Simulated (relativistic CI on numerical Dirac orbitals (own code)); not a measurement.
# Electric-dipole lines of Fm61+

Calculated at this level of theory: Dirac-Coulomb-Breit CI, orbitals from a KLI potential per configuration, model QED, unscaled Slater integrals (own radial code, finite nucleus).

CI space (outside the closed core [Ar] 3d10): 4s²4p⁶4d³, 4s²4p⁶4d²4f, 4s²4p⁵4d⁴, 4s²4p⁵4d³4f, 4s4p⁶4d⁴, 4s4p⁶4d³4f, 4s²4p⁶4d4f5s, 4s²4p⁶4d²5s, 4s²4p⁶4d²5p, 4s²4p⁵4d³5s, 4p⁶4d⁴4f, 4s²4p⁶4d²5f, 4s4p⁶4d²4f5s, 4s²4p⁶4d5s5p, 4s²4p⁶4d²6s, 4s²4p⁶4d²6p, 4s²4p⁶4d²6f, 4s²4p⁶4d²7p, 4s²4p⁶4d4f², 4s²4p⁶4f³, 4s²4p⁵4d4f³, 4s4p⁶4d4f³, 4s²4p⁶4f²5s, 4p⁶4d⁵, 4p⁵4d⁶, 4p⁵4d⁵4f, 4s²4p⁶4d5s², 4s²4p⁶4f5s², 4s²4p⁵4d4f5s², 4s4p⁶4d4f5s². Double excitations out of closed p, d and f shells are left out; levels of such configurations are missing from the list, as are those of other unlisted configurations, and high levels can miss mixing partners. These lack a partner that the ground configuration has and come out too high: 4s²4p⁶4d²5p, 4s²4p⁵4d³5s, 4s²4p⁶4d²5f, 4s²4p⁶4d²6s, 4s²4p⁶4d²6p.

| λ vac (nm) | Lower | Upper | A (s⁻¹) | gf | Branching (%) |
| --- | --- | --- | --- | --- | --- |
| 1.6196 | 4s²4p⁶4d³ ²D3/2 [1] | 4s²4p⁵4d⁴ ⁴D°1/2 [312] | 2.54e+13 | 2.00e+00 | 99.8 |
| 2.7948 | 4s²4p⁶4d³ ²D3/2 [1] | 4s²4p⁶4d²4f ⁴G°5/2 [56] | 6.35e+12 | 4.46e+00 | 99.9 |
| 2.7992 | 4s²4p⁶4d³ ⁴F5/2 [2] | 4s²4p⁶4d²4f ⁴G°7/2 [128] | 2.23e+12 | 2.09e+00 | 45.0 |
| 2.7995 | 4s²4p⁶4d³ ⁴F5/2 [2] | 4s²4p⁶4d²4f ⁴G°5/2 [126] | 4.18e+12 | 2.94e+00 | 61.0 |
| 2.8061 | 4s²4p⁶4d³ ⁴P3/2 [3] | 4s²4p⁶4d²4f ⁴D°3/2 [133] | 3.94e+12 | 1.86e+00 | 61.7 |
| 2.8176 | 4s²4p⁶4d³ ²H9/2 [4] | 4s²4p⁶4d²4f ²H°9/2 [134] | 2.27e+12 | 2.70e+00 | 34.7 |
| 2.8202 | 4s²4p⁶4d³ ²G7/2 [5] | 4s²4p⁶4d²4f ²H°9/2 [134] | 4.26e+12 | 5.08e+00 | 65.2 |
| 2.8209 | 4s²4p⁶4d³ ⁴P3/2 [3] | 4s²4p⁶4d²4f ⁴G°5/2 [126] | 2.57e+12 | 1.84e+00 | 37.6 |
| 2.8213 | 4s²4p⁶4d³ ²D3/2 [1] | 4s²4p⁵4d⁴ ⁴F°3/2 [51] | 2.75e+12 | 1.31e+00 | 98.9 |
| 2.8276 | 4s²4p⁶4d³ ²D3/2 [1] | 4s²4p⁵4d⁴ ⁴F°3/2 [49] | 3.67e+12 | 1.76e+00 | 99.0 |
| 2.8402 | 4s²4p⁶4d³ ²H9/2 [4] | 4s²4p⁶4d²4f ²I°11/2 [127] | 5.12e+12 | 7.43e+00 | 99.9 |
| 2.8427 | 4s²4p⁶4d³ ²G7/2 [5] | 4s²4p⁶4d²4f ⁴G°7/2 [128] | 2.48e+12 | 2.40e+00 | 50.0 |
| 2.8544 | 4s²4p⁶4d³ ⁴F7/2 [8] | 4s²4p⁶4d²4f ²F°7/2 [193] | 2.61e+12 | 2.55e+00 | 45.0 |
| 2.8720 | 4s²4p⁶4d³ ²D5/2 [7] | 4s²4p⁶4d²4f ²D°5/2 [141] | 4.84e+12 | 3.59e+00 | 75.4 |
| 2.8756 | 4s²4p⁶4d³ ⁴F7/2 [8] | 4s²4p⁶4d²4f ⁴G°9/2 [188] | 2.25e+12 | 2.78e+00 | 40.4 |
| 2.8962 | 4s²4p⁶4d³ ²D5/2 [7] | 4s²4p⁶4d²4f ²F°7/2 [138] | 3.62e+12 | 3.64e+00 | 72.2 |
| 2.8983 | 4s²4p⁶4d³ ⁴F9/2 [9] | 4s²4p⁶4d²4f ⁴G°9/2 [188] | 2.73e+12 | 3.44e+00 | 49.1 |
| 2.8993 | 4s²4p⁶4d³ ⁴F9/2 [9] | 4s²4p⁶4d²4f ²H°11/2 [187] | 2.31e+12 | 3.50e+00 | 50.6 |
| 2.9330 | 4s²4p⁶4d³ ²H11/2 [13] | 4s²4p⁶4d²4f ²I°13/2 [189] | 3.17e+12 | 5.72e+00 | 100.0 |
| 2.9336 | 4s²4p⁶4d³ ⁴F5/2 [2] | 4s²4p⁶4d²4f ²G°7/2 [103] | 1.40e+12 | 1.45e+00 | 42.9 |
| 2.9393 | 4s²4p⁶4d³ ²H11/2 [13] | 4s²4p⁶4d²4f ²H°11/2 [187] | 2.24e+12 | 3.48e+00 | 49.0 |
| 2.9422 | 4s²4p⁵4d⁴ ²H°11/2 [26] | 4s²4p⁵4d³4f ⁴H13/2 [352] | 2.65e+12 | 4.81e+00 | 93.6 |
| 2.9660 | 4s²4p⁶4d³ ²H9/2 [4] | 4s²4p⁶4d²4f ²G°9/2 [106] | 2.30e+12 | 3.03e+00 | 69.7 |
| 3.0782 | 4s²4p⁶4d³ ²G9/2 [18] | 4s²4p⁵4d⁴ ²F°7/2 [227] | 3.28e+12 | 3.73e+00 | 72.7 |
| 3.1122 | 4s²4p⁶4d³ ²H11/2 [13] | 4s²4p⁵4d⁴ ²G°9/2 [179] | 3.18e+12 | 4.61e+00 | 85.9 |
| 3.1296 | 4s²4p⁶4d³ ⁴F9/2 [9] | 4s²4p⁵4d⁴ ⁴D°7/2 [176] | 2.61e+12 | 3.06e+00 | 72.3 |
| 3.1756 | 4s²4p⁶4d³ ²H9/2 [4] | 4s²4p⁵4d⁴ ²F°7/2 [92] | 1.63e+12 | 1.97e+00 | 69.2 |
| 3.1998 | 4s²4p⁶4d³ ²G9/2 [18] | 4s²4p⁵4d⁴ ⁴F°9/2 [217] | 3.24e+12 | 4.98e+00 | 99.7 |
| 3.2390 | 4s²4p⁶4d³ ²H11/2 [13] | 4s²4p⁵4d⁴ ²H°11/2 [170] | 1.81e+12 | 3.41e+00 | 85.0 |
| 3.3406 | 4s²4p⁶4d³ ²G9/2 [18] | 4s²4p⁶4d²4f ²H°11/2 [209] | 2.15e+12 | 4.32e+00 | 99.7 |

Terms are leading LS components. Brackets give the number of a level in order of energy, since labels repeat. The list gives strong lines, with weight on those to low levels, without lines whose two gauges differ by over a factor of 2.5, among the lowest 400 of 9109 levels, so that lines to higher ones, which can be the strongest, are missing. Levels whose partners in the same complex of configurations lie outside the list can be far off, and so can their lines. Rates are taken at the computed energies, electric ones in the length gauge.

At this charge energies of transitions that change n are usually good to better than 1 %, and those within a shell (Δn = 0) to a few per cent.

LS names give the leading component of a level, which can be under half, so a name can repeat, a term be missing and a line seem to break the LS rules.

The calculation behind this needed 15 s on one thread of Arm Neoverse V1. The host was shared, so the time is rough.
